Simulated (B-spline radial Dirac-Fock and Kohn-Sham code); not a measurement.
**Binding energies of At³⁶⁺ at several levels of theory**

System: astatine as At³⁶⁺ in the configuration 1s2 2s2 2p6 3s2 3p6 3d10 4s2 4p6 4d10 4f3.

The density-functional columns are spherical, spin-unpolarised Dirac-Kohn-Sham results without Breit or QED terms: −ε is minus the orbital energy of the initial state and ΔSCF the difference of two total energies. The reference in the last column comes from ΔSCF Dirac-Fock with Breit, self-energy and vacuum polarisation, finite nucleus, configuration average. All numbers are from a radial finite-basis atomic code, in eV; a selection of levels is shown. For the 1s level of heavy atoms much of the gap between ΔSCF and the reference is the Breit and QED part, -559.4 eV here; for other levels the error of the functional can be larger.

```
level   LDA −ε  LDA ΔSCF  Dirac-Fock
   1s  97007.3   97710.5     97160.2
   2s  18727.8   18880.1     18929.9
2p1/2  18077.7   18268.6     18218.4
2p3/2  15481.1   15640.6     15649.2
   3s   5623.9    5684.2      5744.8
3p1/2   5329.0    5392.8      5428.0
3p3/2   4738.1    4796.2      4836.1
3d3/2   4255.5    4322.2      4329.8
3d5/2   4131.1    4195.9      4207.4
   4s   2273.9    2306.0      2337.4
4p1/2   2143.7    2176.0      2195.8
4p3/2   1972.6    2002.9      2024.6
4d3/2   1762.3    1793.1      1795.0
4d5/2   1727.8    1758.1      1761.0
   4f   1461.4    1493.8      1491.1
```

Values without a named source are computed, but for edge energies of neutral atoms, which are taken from tables.
